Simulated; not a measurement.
Consider the formal hydrolysis of the Al–Br bond: `C[CH2][Al]([Cl])[Br]` + H₂O → `C[CH2][Al]([OH])[Cl]` + HBr.

Gas-phase electronic energies from the program, PBE0-D4/def2-TZVP geometries. CCSD(T)/CBS adds triple-zeta CCSD(T) − MP2 to the extrapolated MP2 energy (def2 sets, frozen cores). This one scheme is used for every species. DFT in def2-TZVPP. B3LYP here is the variant with VWN-RPA as its local correlation; programs differ in this. HSE06 is defined as in plane-wave codes. For Br outer-core shells are correlated without core-valence functions, which leaves a few kJ/mol of doubt a bond. Scalar relativity is left out up to krypton. One conformer a species, not always the lowest.

```tsv
level	ΔE (kJ/mol)	difference from CCSD(T)/CBS
LDA (SPW92)	19.3	-9.4
PBE-D4	25.8	-2.9
revPBE-D4	26.1	-2.6
BLYP-D4	15.6	-13.1
B97M-V	19.6	-9.1
PBE0-D4	30.2	1.5
B3LYP-D4	19.8	-8.9
r2SCANh-D4	25.0	-3.7
r2SCAN0-D4	27.2	-1.5
HSE06-D4	30.8	2.1
BHLYP-D4	24.6	-4.1
CAM-B3LYP-D4	15.4	-13.3
ωB97X-V	22.3	-6.4
ωB97M-V	23.1	-5.6
B2PLYP	18.8	-9.9
PBE-QIDH	29.6	0.9
PBE	23.7	-5.0
revPBE	24.9	-3.8
BLYP	11.8	-16.9
r2SCAN	22.8	-5.9
PBE0	28.1	-0.6
r2SCANh	24.4	-4.3
r2SCAN0	26.5	-2.2
HSE06	28.7	0.0
BHLYP	19.6	-9.1
CAM-B3LYP	12.9	-15.8
LC-ωPBE	21.8	-6.9
RPA@PBE/def2-TZVPP	18.1	-10.6
MP2/def2-SVP	20.0	-8.7
CCSD/def2-SVP	17.1	-11.6
CCSD(T)/def2-SVP	17.3	-11.4
HF/def2-TZVPP	25.4	-3.3
MP2/def2-TZVPP	26.1	-2.6
SCS-MP2/def2-TZVPP	21.9	-6.8
CCSD/def2-TZVPP	21.7	-7.0
CCSD(T)/def2-TZVPP	22.2	-6.5
MP2/def2-QZVPP	29.5	0.8
SCS-MP2/def2-QZVPP	25.1	-3.6
HF/CBS(def2)	24.4	-4.3
MP2/CBS(def2)	32.6	3.9
CCSD(T)/CBS	28.7	0
```

Largest T1 diagnostic among the species: 0.010.

From BLYP to BHLYP (50 % exact exchange), in def2-TZVPP and without D4, ΔE moves by +7.8 kJ/mol. Leaving LDA and LC-ωPBE aside and taking each functional with its dispersion term where it has one, the values spread over 15.4 kJ/mol, from CAM-B3LYP-D4 to HSE06-D4. LDA lies −4.3 kJ/mol from PBE without D4.

CCSD(T)/CBS has its own doubt, a few kJ/mol and more with outer-core shells, so smaller differences from it don't rank the levels.

Wall times of runs on species here (2 to 11 atoms): LC-wPBE/def2-TZVPP single point, 0.55 s on 2 threads; PBE0-D4/def2-TZVPP single point (4 runs), 0.2 to 8 s each on 2 to 4 threads; CCSD(T)/def2-SVP single point (4 runs), 0.15 to 15 s each on 2 to 4 threads; CCSD(T)/def2-QZVPP single point (2 runs), 1.4 to 6.5 s each on 2 threads; wB97M-V/def2-TZVPP single point (4 runs), 0.55 to 25 s each on 2 to 4 threads; CCSD(T)/def2-TZVPP single point (4 runs), 0.3 s to 7.7 min each on 2 to 4 threads. They ran on various AMD EPYC and Arm Neoverse processors (where recorded). Some hosts were shared, and the program was a development build.
